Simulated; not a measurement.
Values are calculated unless marked as measured or tabulated.
F, configuration [He] 2s2 2p3 3s2 (not the ground configuration). Level of theory: Dirac Kohn-Sham, PBE, spin-unpolarised, spherical densities, finite nucleus; open shells fill j = l - 1/2 first; Fermi nuclear charge, rms radius 2.8976 fm (a radial shooting solver on a logarithmic mesh with Libxc functionals).

Unscreened Slater integrals over Kohn-Sham orbitals (hartree). Large and small components are both included.

\begin{tabular}{lr}
integral & value \\ \hline
F0(3s1/2,3s1/2) & 0.24623 \\
F0(3s1/2,2p3/2) & 0.32722 \\
G1(3s1/2,2p3/2) & 0.019767 \\
F0(3s1/2,2p1/2) & 0.32726 \\
G1(3s1/2,2p1/2) & 0.019749 \\
F0(3s1/2,2s1/2) & 0.32661 \\
G0(3s1/2,2s1/2) & 0.015317 \\
F0(2p3/2,2p3/2) & 1.0137 \\
F2(2p3/2,2p3/2) & 0.46345 \\
F0(2p3/2,2p1/2) & 1.0145 \\
G2(2p3/2,2p1/2) & 0.46358 \\
F0(2p3/2,2s1/2) & 0.99332 \\
G1(2p3/2,2s1/2) & 0.60159 \\
F0(2p1/2,2p1/2) & 1.0153 \\
F0(2p1/2,2s1/2) & 0.99405 \\
G1(2p1/2,2s1/2) & 0.60171 \\
F0(2s1/2,2s1/2) & 0.98293 \\
\end{tabular}

Time and hardware: the run behind this took 0.05 s of wall time on one thread (processor not recorded).
